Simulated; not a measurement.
Energy landscape of H2N (cation, charge +1), singlet (an excited state: the ground state is a triplet): symmetric bend, bond length relaxed. Scanned: H-N-H angle. Other coordinates (N-H bond length) were minimised at B3LYP/def2-TZVP.

Method: full CI/aug-cc-pVDZ, frozen core.

Scanned values (°): 173.20, 162.24, 154.17, 149.89, 140.29, 131.04, 123.26, 117.62, 108.60, 99.30, 90.18, 83.13, 75.89, 66.86, 60.

Problem. At which scan points does the profile have its minima and maxima, and how high do they lie?

Solution. Lower than their neighbours: 108.60° (0.0 kcal/mol). Higher than their neighbours: 173.20° (16.6 kcal/mol, end of the scan), 60° (35.2 kcal/mol, end of the scan). The whole profile spans 35.2 kcal/mol.

The scan ran from 180.0 to 60.0; beyond the range shown the relaxed coordinates jump or full CI changes its symmetry label.
